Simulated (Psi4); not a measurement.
CH₅GaN (SMILES [CH3][Ga][NH2]), doublet, geometry from GFN2-xTB (such geometries of metal compounds can be far from the true shape) (the spin is typed, not shown lowest).

The Psi4 input:
```
memory 2 GB

molecule mol {
0 2
  Ga    0.228562    0.181077    0.336952
  C    -0.653182    1.146628   -1.397479
  H    -1.719826    0.928237   -1.398145
  H    -0.188575    0.715344   -2.281931
  H    -0.492708    2.222605   -1.376019
  N    -0.033236   -1.703824    0.280737
  H    -0.967873   -2.073789    0.131070
  H     0.435315   -2.358791    0.899219
}

set basis def2-tzvp
set reference uks
set scf_type pk
set puream true
set d_convergence 1e-8
set dft_radial_points 99
set dft_spherical_points 590

energy('b3lyp')
print_variables()
```

Task: What does this run give for the dipole moment, <S^2>, nuclear repulsion energy?

Result: 
```yaml
dipole_moment: 0.80 D
"<S^2>": 0.755
nuclear_repulsion_energy: 165.5626 Eh
```

These values belong to the state on which the SCF converged, which isn't shown to be the lowest.
